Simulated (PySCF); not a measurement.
Identify the unknown among the candidates.

All candidates are C7H9FO.

| technique | computed result |
| --- | --- |
| Rotational structure | rotational constants A, B, C: 3.115, 0.940, 0.879 GHz [GFN2-xTB] |
| Dipole | 1.92 D [PBE0/pcSseg-1] |
| 1H NMR | chemical shifts (computed TMS as zero) by class: 4.55 (1 H), 4.23 (1 H), 4.19 (1 H), 3.95 (1 H), 2.40 (1 H), 2.29 (1 H), 2.09 (3 H) ppm [GIAO PBE0/pcSseg-1] |
| 13C NMR | chemical shifts (computed TMS as zero) by class: 96.8 (1 C), 92.2 (1 C), 88.0 (1 C), 85.9 (1 C), 72.3 (1 C), 48.6 (1 C), 4.7 (1 C) ppm [GIAO PBE0/pcSseg-1] |
| NMR, other nuclei | isotropic shieldings of nuclei other than C and H, by class: 269 (1 O), 332 (1 F) ppm [GIAO PBE0/pcSseg-1] |

Gas-phase values; electronic properties from PySCF, density fitting. Levels stand in brackets. One conformer (not necessarily the lowest) at the GFN2-xTB geometry, without solvent, vibrations or thermal averaging. Each NMR value is the plain mean over a class of atoms that symmetry, rotation or inversion makes alike.

Question: Which candidate is it?
A. `O=C1C[C@@H]2C[C@H](F)[C@H]1C2`
B. `CC#C[C@]1(F)CCOC1`
C. `O=C1[C@H]2CC[C@]1(F)CC2`
D. `C[C@H]1CC=C(F)C(=O)C1`

Answer: B. It is `CC#C[C@]1(F)CCOC1`. Numbering: `[CH3:1][C:2]#[C:3][C@:4]1([F:5])[CH2:6][CH2:7][O:8][CH2:9]1`. Its formula, C7H9FO, gives 3 degrees of unsaturation: 1 ring and 2 π bonds in the structure found. 7 carbons fall into 7 classes; from least to most shielded: sp3 C–F carbon [C4] (96.8 ppm), alkyne carbon [C2] (92.2 ppm), ring sp3 carbon bound to oxygen [C9] (88.0 ppm), alkyne carbon [C3] (85.9 ppm), ring sp3 carbon bound to oxygen [C7] (72.3 ppm), ring CH2 carbon [C6] (48.6 ppm), propargylic carbon [C1] (4.7 ppm). Hydrogen classes from least to most shielded: 1 H on an sp3 carbon bound to oxygen, C9 (4.55 ppm), 1 H on an sp3 carbon bound to oxygen, C7 (4.23 ppm), 1 H on an sp3 carbon bound to oxygen, C9 (4.19 ppm), 1 H on an sp3 carbon bound to oxygen, C7 (3.95 ppm), 1 H on a ring CH2 carbon, C6 (2.40 ppm), 1 H on a ring CH2 carbon, C6 (2.29 ppm), 3 H on a propargylic carbon, C1 (2.09 ppm). The other shieldings belong to: 269 ppm, cyclic ether oxygen [O8]; 332 ppm, alkyl fluorine [F5]. The optimised geometry has point group C1 and is an asymmetric top.

The others, at the same levels:
- `C[C@H]1CC=C(F)C(=O)C1` fails: its computed 13C shifts are 194.8 (1 C), 164.8 (1 C), 133.0 (1 C), 51.5 (1 C), 36.3 (1 C), 35.7 (1 C), 24.1 (1 C) ppm, 1H shifts are 6.70 (1 H), 2.40 (1 H), 2.28 (1 H), 2.18 (1 H), 2.04 (1 H), 1.96 (1 H), 1.11 (3 H) ppm and rotational constant A is 2.905 GHz (against 3.115 GHz).
- `O=C1C[C@@H]2C[C@H](F)[C@H]1C2` fails: its computed 13C shifts are 214.2 (1 C), 95.4 (1 C), 59.2 (1 C), 47.1 (1 C), 40.6 (1 C), 38.0 (1 C), 37.2 (1 C) ppm, 1H shifts are 5.42 (1 H), 2.66 (1 H), 2.43 (1 H), 2.31 (1 H), 2.28 (1 H), 2.07 (1 H), 1.65 (1 H), 1.54 (1 H), 1.49 (1 H) ppm and rotational constant A is 2.177 GHz (against 3.115 GHz).
- `O=C1[C@H]2CC[C@]1(F)CC2` fails: it has 5 carbon classes against 7; its computed 13C shifts are 215.0 (1 C), 96.8 (1 C), 37.6 (1 C), 30.3 (2 C), 26.1 (2 C) ppm, 1H shifts are 2.22 (2 H), 2.14 (2 H), 1.91 (2 H), 1.65 (2 H), 1.40 (1 H) ppm and rotational constant A is 2.180 GHz (against 3.115 GHz).

Timing: 5 timed runs behind this (inputs of 18 atoms) took 27 s to 2.5 min of wall time each (median 44 s), on one thread (processor not recorded).
